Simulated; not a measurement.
Problem. Ts I, configuration [Rn] 5f14 6d9.75 7s2 7p5.25 (fractional occupations, a model configuration). Method: scalar-relativistic Kohn-Sham, B86b exchange with PBE correlation, spin-polarised, spherical densities, finite nucleus; open shells are filled with parallel spins first (spin-orbit coupling, left out, can overturn this in heavy ions); Fermi nuclear charge, rms radius 6.13 fm (estimated from 0.836 A^(1/3) + 0.57 fm); computed with a radial shooting solver on a logarithmic mesh with Libxc functionals. Some entries of the table are withheld. Estimate them.

orbital  occ.  eigenvalue (hartree)  <r^2> (bohr^2)  <1/r> (bohr^-1)
1s up       1             -7985.388       0.0001192            211.7
1s down     1             -7985.388       0.0001192            211.7
2s up       1             -1663.956        0.001723            49.91
2s down     1             -1663.956        0.001723            49.91
2p up       3             -1206.275        0.001900            33.37
2p down     3             -1206.274        0.001900            33.37
3s up       1             -451.2860         0.01134            17.51
3s down     1             -451.2855         0.01134            17.51
3p up       3             -329.9836         0.01422            13.09
3p down     3             -329.9832         0.01422            13.09
3d up       5             -263.2503         0.01228            11.66
3d down     5             -263.2497         0.01228            11.66
4s up       1             -132.2969         0.05058            7.610
4s down     1             -132.2962         0.05058            7.610
4p up       3             -93.13822         0.06627            5.986
4p down     3             -93.13755         0.06627            5.986
4d up       5             -67.80767         0.07171            5.323
4d down     5             -67.80691         0.07171            5.323
4f up       7             -45.20108         0.06407            4.944
4f down     7             -45.20034         0.06407            4.944
5s up       1             -36.24718          0.1918            3.621
5s down     1             -36.24561          0.1918            3.621
5p up       3             -23.06419          0.2641            2.891
5p down     3             -23.06281          0.2641            2.891
5d up       5             -13.66929          0.3345            2.477
5d down     5             -13.66784          0.3345            2.477
6s up       1              -7.61772          0.7503            1.695
6s down     1              -7.61345          0.7500            1.696
5f up       7              -5.19755          0.4505            2.067
5f down     7              -5.19545          0.4503            2.067
6p up       3              -3.83087           1.169              (1)
6p down     3              -3.82430           1.168              (2)
6d up       5              -1.18198           2.051           0.9647
6d down  4.75              -1.17267           2.044           0.9660
7s up       1              -0.92916             (3)           0.6967
7s down     1              -0.91540             (4)           0.6983
7p up       3              -0.24249           9.018           0.4484
7p down  2.25              -0.22687           9.170           0.4461

Solution. 
(1) 6p up <1/r> (bohr^-1): 1.298
(2) 6p down <1/r> (bohr^-1): 1.299
(3) 7s up <r^2> (bohr^2): 3.878
(4) 7s down <r^2> (bohr^2): 3.866

The run behind this took 0.4 s on one thread (processor not recorded).
